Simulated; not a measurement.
The calcium ion Ca3+, configuration [Ne] 3s2 3p5 (the NIST ground configuration).

Calculated with a radial shooting solver on a logarithmic mesh with Libxc functionals: Dirac Kohn-Sham, LDA (Slater exchange, Perdew-Wang correlation), spin-unpolarised, spherical densities, finite nucleus; open shells are shared between the two j in proportion to 2j + 1; Fermi nuclear charge, rms radius 3.4776 fm.

Energy parts (hartree):
total: -676.13291
kinetic: 681.09490
electron-nucleus: -1587.25779
Hartree: 263.39388
exchange-correlation: -33.36391

Orbitals (lengths in bohr, moments of r in powers of bohr; r(max) is where P^2 peaks; r(90%) holds 90 % of the orbital's charge):
orbital     occ.  eigenvalue (hartree)      <r^4>     <r^2>  r(90%)   r(max)  small-component weight
1s1/2          2             -146.0476  0.0001638  0.007977   0.138  0.05039                5.09e-03
2s1/2          2             -16.49092    0.04425    0.1579   0.569   0.3006                8.53e-04
2p1/2          2             -13.69993    0.03625    0.1318   0.539   0.2450                8.35e-04
2p3/2          4             -13.56449    0.03722    0.1337   0.543   0.2470                8.28e-04
3s1/2          2              -2.90858      3.355     1.454    1.68   0.9808                1.78e-04
3p1/2    1.66667              -2.20476      4.760     1.685    1.83    1.019                1.54e-04
3p3/2    3.33333              -2.18886      4.860     1.703    1.84    1.025                1.52e-04

The highest occupied level is 3p3/2 at -59.562 eV. The density falls to 0.001 e/bohr^3 at r = 2.81 bohr.

Run time: the calculation behind this took 0.05 s of wall time on one thread of Arm Neoverse V2. The host was shared with other jobs.
